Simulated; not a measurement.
Db7+, configuration [Xe] 4f14 5d10 5f12 6s1.75 6p6 7p0.25 (fractional occupations, a model configuration).

All-electron calculation, scalar-relativistic Kohn-Sham, AM05, spin-unpolarised, spherical densities, finite nucleus; Fermi nuclear charge, rms radius 5.96 fm (estimated from 0.836 A^(1/3) + 0.57 fm). Program: a radial shooting solver on a logarithmic mesh with Libxc functionals.

Energy parts (hartree):
total: -39417.8610
kinetic: 49599.2691
electron-nucleus: -102409.7154
Hartree: 13974.7880
exchange-correlation: -582.2026

Orbitals (lengths in bohr, moments of r in powers of bohr; <r^-3> diverges for s and p1/2; r(max) is where P^2 peaks):
orbital  occ.  eigenvalue (hartree)  <r^-3>    r(max)
1s          2             -5939.534       -  0.006219
2s          2             -1175.341       -   0.03882
2p          6             -922.3946   85280   0.03477
3s          2             -311.7352       -    0.1112
3p          6             -243.5063   21820    0.1176
3d         10             -196.1371    2102   0.09689
4s          2             -88.19564       -    0.2464
4p          6             -66.03821    6144    0.2704
4d         10             -47.99342   552.7    0.2728
4f         14             -30.33953   128.9    0.2314
5s          2             -23.99713       -    0.4957
5p          6             -16.73626    1674    0.5598
5d         10             -10.35651   129.8    0.6194
5f         12              -4.45831   19.86    0.7118
6s       1.75              -6.54998       -     1.006
6p          6              -4.63367   331.5     1.200
7p       0.25              -2.10303   90.65     2.508

The highest occupied level is 7p at -57.226 eV. The electron density at the nucleus is 2.13e+07 e/bohr^3 (large components only). The density falls to 0.001 e/bohr^3 at r = 3.09 bohr.

Run on one thread of a shared host, so times are rough (Arm Neoverse V2): 0.17 s of CPU time, 0.17 s wall, 14 iterations on 2204 mesh points.
